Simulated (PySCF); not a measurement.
# A series of derivatives of [SiH3]N([SiH3])[SiH2]S

Parent skeleton `[SiH3:1][N:2]([SiH3:3])[SiH2:4][SH:5]`; one hydrogen on atom 4 is replaced by X. Hydrogens on one atom are averaged.

Relativity neglected, single conformer, equivalent nuclei averaged, in vacuum. Structure optimised with GFN2-xTB; shieldings: GIAO PBE0/pcSseg-1; PySCF 2.14.0 with density-fitted response routines.

Shifts are taken against calculated references (same method and geometry level): TMS for ²⁹Si, ¹H; ¹⁵N vs NH3; ³³S against CS2.

Parent (X = H): Si1/Si3 -44.9, N2 11.0, Si4 -16.9, S5 -214.0, H(Si1)/H(Si3) 4.81, H(Si4) 5.38, H(S5) 0.46 ppm. Effects are Δδ = δ(X) − δ(H), positive for deshielding.

(1) Give Δδ (ppm) for X = N=CH2, CN, NMe2, CH2CN, CH3, NHCH3, NH2, vinyl, isopropenyl.

(2) Which position responds most, and to which substituents?

## Answers

(1) 
| X | SMILES | Si1/Si3 | N2 | Si4 | S5 | H(Si1)/H(Si3) | H(Si4) | H(S5) |
| --- | --- | --- | --- | --- | --- | --- | --- | --- |
| N=CH2 | C=N[Si@@H](S)N([SiH3])[SiH3] | -7.8 | -10.3 | -3.1 | -9.8 | -0.07 | +0.47 | +0.56 |
| CN | N#C[Si@@H](S)N([SiH3])[SiH3] | -2.3 | -19.4 | -22.2 | -6.9 | +0.01 | +0.23 | +0.43 |
| NMe2 | CN(C)[Si@@H](S)N([SiH3])[SiH3] | -7.1 | -7.7 | +1.2 | +10.1 | -0.03 | -0.03 | -0.03 |
| CH2CN | N#CC[Si@@H](S)N([SiH3])[SiH3] | -5.6 | +5.3 | +19.4 | +15.7 | -0.09 | +0.27 | -0.06 |
| CH3 | C[Si@@H](S)N([SiH3])[SiH3] | -7.7 | +4.0 | +21.2 | +12.7 | -0.04 | +0.29 | -0.32 |
| NHCH3 | CN[Si@H](S)N([SiH3])[SiH3] | -5.0 | -1.1 | +5.4 | -2.8 | -0.08 | +0.16 | +0.26 |
| NH2 | N[Si@@H](S)N([SiH3])[SiH3] | -6.4 | -3.3 | +2.5 | +23.7 | -0.03 | +0.28 | +0.45 |
| vinyl | C=C[Si@H](S)N([SiH3])[SiH3] | -5.9 | -17.6 | +7.4 | -44.1 | -0.01 | +0.43 | -0.36 |
| isopropenyl | C=C(C)[Si@H](S)N([SiH3])[SiH3] | -8.8 | -11.5 | +10.5 | +8.3 | -0.08 | +0.36 | +0.28 |

(2) S5: from -44.1 ppm with vinyl to +23.7 ppm with NH2.

Experimental scales use liquid or dissolved standards, which lie at an offset from isolated NH3 (liquid NH3: subtract about 20 ppm). Unscaled 15N shifts of sp2 nitrogen come out 20 to 40 ppm too high even then.

Time and hardware: 10 timed runs behind this (PBE0/pcSseg-1 NMR shielding; inputs of 14 to 22 atoms) needed 22 s to 3.1 min of wall time each (median 1.8 min), on one thread of various Arm Neoverse and Intel Xeon processors. The hosts were shared with other jobs, which can slow a run.
